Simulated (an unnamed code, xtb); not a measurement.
**Two structures of C2H3BrCuF**

We compare a, a singlet given by its coordinates, with b, a singlet given by its coordinates. Both are isolated molecules in the gas phase, relaxed with PBE0-D3(BJ)/def2-SVP.

a (Å):

```yaml
atoms:
  - { symbol: C, position_ang: [-0.3681, 0.4061, 0.7145] }
  - { symbol: C, position_ang: [0.7130, -0.5272, 1.0647] }
  - { symbol: Br, position_ang: [3.2320, -2.3225, -1.5843] }
  - { symbol: Cu, position_ang: [1.8825, -1.3632, -0.0974] }
  - { symbol: F, position_ang: [0.7254, -0.7459, 2.3502] }
  - { symbol: H, position_ang: [-1.2122, -0.2349, 0.3878] }
  - { symbol: H, position_ang: [-0.7057, 1.0229, 1.5611] }
  - { symbol: H, position_ang: [-0.0941, 1.0106, -0.1614] }
```

Close contacts (Å): C1–C2 1.47, C2–Cu4 1.85, C2–F5 1.30, Br3–Cu4 2.23, C1–H6 1.11, C1–H7 1.10, C1–H8 1.10.

b (Å):

```xyz
8

C    -1.8227   -0.0441   -0.0521
C    -0.7508   -0.9690   -0.3430
Br    2.1622   -0.4787   -3.1099
Cu    0.5528   -0.7323   -1.5936
F    -1.8275    1.0896   -0.7968
H    -1.7767    0.2159    1.0309
H    -2.7920   -0.5806   -0.1752
H    -0.8398   -1.8531    0.3152
```

Close contacts (Å): C1–C2 1.45, C1–F5 1.36, C2–Cu4 1.82, Br3–Cu4 2.23, C1–H6 1.11, C1–H7 1.11, C2–H8 1.11.

Which of the two would you expect CCSD(T)/def2-SVP + ΔMP2/def2-TZVPP electronic energies to favour?

Structure a; the calculation gives E(b) − E(a) = +0.722 eV.

Level by level:

```csv
level,geometry,E(b) − E(a) (eV),departure from the last row (eV),"job, with rough time for the two"
GFN2-xTB,GFN2-xTB,+0.558,−0.164,optimisation
HF/STO-3G,GFN2-xTB,+0.086,−0.636,"single point, 6.9 s"
r2SCAN-D4/def2-SVP,GFN2-xTB,+0.826,+0.105,"single point, 6 s"
PBE0-D3(BJ)/def2-SVP,PBE0-D3(BJ)/def2-SVP,+0.842,+0.120,"optimisation, 2.1 min"
HF/def2-SVP,PBE0-D3(BJ)/def2-SVP,+0.872,+0.150,part of the CCSD(T) run
MP2/def2-SVP,PBE0-D3(BJ)/def2-SVP,+0.983,+0.261,part of the CCSD(T) run
CCSD(T)/def2-SVP,PBE0-D3(BJ)/def2-SVP,+0.805,+0.083,single point
CCSD(T)/def2-SVP + ΔMP2/def2-TZVPP,PBE0-D3(BJ)/def2-SVP,+0.722,,"single point, 2 min"
```

The levels shown agree on the order. The largest departure from CCSD(T)/def2-SVP + ΔMP2/def2-TZVPP is that of HF/STO-3G, 0.636 eV. The last row adds to CCSD(T) the change of the MP2 difference between the two basis sets, here −0.083 eV.

With harmonic frequencies from PBE0-D3(BJ)/def2-SVP (ideal gas, rigid rotor, one conformer each, 298.15 K, 1 atm): on the last row, ΔE + ΔZPE = +0.716, ΔH = +0.706, ΔG = +0.722 eV.

The T1 diagnostic of structures a and b is large, so the coupled-cluster value is less sure. The correlated steps freeze 17 core orbitals; the filled d shell of Br is correlated; the last core shell of Cu is correlated, in a basis made for valence electrons. Mirror images aren't counted in ΔG. Run with the unnamed code, xtb 6.7.1; the last row on 2 threads of Arm Neoverse V1 on a shared host.
